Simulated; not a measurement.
The numbers below are computed, except where a source is named.
Species: Bi3+. Configuration: [Hg]. Level of theory: Dirac Kohn-Sham, LDA (Slater exchange, Perdew-Wang correlation), spin-unpolarised, spherical densities, finite nucleus; Fermi nuclear charge, rms radius 5.5211 fm (a radial shooting solver on a logarithmic mesh with Libxc functionals).

Normalised radial functions P(r) = r R(r) (large component), r in bohr:

```
   r/bohr * 5p3/2, o 6s1/2 (the largest magnitude, 1.19, reaches the edge; | marks zero, & curves that meet)
0.0008157                             *o
 0.001088                             *o
 0.001463                             *o
 0.001966                             *o
 0.002644                             * o
 0.003526                             * o
 0.004741                             |*o
 0.006374                             |*o
  0.00857                             | &
  0.01143                             | o*
  0.01537                             |o  *
  0.02066                            o|     *
  0.02756                           o |      *
  0.03705                          o  |      *
  0.04981                          o  |     *
  0.06697                            o|*
  0.08932                        *    | o
   0.1201                   *         |    o
   0.1615                     *       |  o
   0.2171                          o  |  *
   0.2895                      o      |             *
   0.3893                          o  |           *
   0.5233                        *    |     o
   0.7036       *                     |         o
   0.9385  *                          | o
    1.262          *       o          |
    1.696          o          *       |
    2.263            o              * |
    3.042                    o        *
     4.09                          o  *
    5.499                             &
```

5p3/2: eigenvalue -117.42 eV, 3 radial nodes at r = 0.0709, 0.202, 0.489 bohr, <r> = 0.974 bohr, 90 % of the charge inside 1.40 bohr. 6s1/2: eigenvalue -40.428 eV, 5 radial nodes at r = 0.0184, 0.0741, 0.191, 0.428, 0.982 bohr, <r> = 2.01 bohr, 90 % of the charge inside 2.87 bohr.

Timing: the run behind this needed 0.2 s (wall time) on one thread (processor not recorded).
